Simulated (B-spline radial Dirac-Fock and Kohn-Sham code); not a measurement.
Auger decay of the N3 hole in Pa⁵⁺

System: protactinium as Pa⁵⁺, configuration [Xe] 4f14 5d10 6s2 6p6, inside a Watson sphere of charge -5 and radius 1.8 Å (a model of the Madelung potential; inside it an electron's potential energy is raised by 40.0 eV).

Input file task.json (cfg lists n, l and occupation; rrms is the nuclear radius in fm):

```json
{"items": [{
  "Z": 91,
  "q": 5,
  "cfg": [[1, 0, 2], [2, 0, 2], [2, 1, 6], [3, 0, 2], [3, 1, 6], [3, 2, 10], [4, 0, 2], [4, 1, 6], [4, 2, 10], [4, 3, 14], [5, 0, 2], [5, 1, 6], [5, 2, 10], [6, 0, 2], [6, 1, 6]],
  "A": 231,
  "rrms": 5.6995,
  "watson": [-5, 1.8],
  "do": ["binding", "quiet", "decay"],
  "holes": ["K", "L1", "L2", "L3", "M1", "M2", "M3", "M4", "M5", "N1", "N2", "N3", "N4", "N5", "N6", "N7"]
}]}
```

Launch: `python xray_run.py task.json out`

These are calculated numbers from a B-spline atomic structure program; the model is independent-particle rates on relativistic LDA orbitals of the hole state (multipoles up to L = 3, Coulomb Auger matrix elements, transition energies from Dirac-Fock). Kinetic energies are configuration averages from the vacuum level; the two-hole energies are estimated from single-hole states.

| transition | kinetic energy (eV) | width (meV) | share (%) |
| --- | --- | --- | --- |
| N3-N4O3 | 12.12 | 439 | 5.1 |
| N3-N5O3 | 52.38 | 1450 | 16.9 |
| N3-N4O4 | 113.7 | 180 | 2.1 |
| N3-N4O5 | 121.3 | 278 | 3.2 |
| N3-N5O4 | 153.2 | 1200 | 14.0 |
| N3-N5O5 | 161.7 | 1460 | 17.0 |
| N3-N5P1 | 217.7 | 243 | 2.8 |
| N3-N5P2 | 241.2 | 229 | 2.7 |
| N3-N5P3 | 252.7 | 247 | 2.9 |
| N3-N6O1 | 278.3 | 84.6 | 1.0 |
| N3-N7O1 | 288.3 | 196 | 2.3 |
| N3-N7O2 | 354.0 | 161 | 1.9 |
| N3-N6O3 | 396.4 | 518 | 6.0 |
| N3-N7O3 | 406.4 | 630 | 7.4 |
| N3-N7O5 | 515.6 | 108 | 1.3 |
| N3-O3O5 | 680.4 | 111 | 1.3 |

Coster-Kronig rates are the weakest part of this model and often come out 1.5 to 2.5 times too large. The listed channels hold 88 % of the non-radiative rate. Summed by principal shells, of 8.57 eV in all: NNO 80.2 %, NNP 12.9 %, NOO 4.8 %, NOP 1.1 %, NNN 1.0 %.
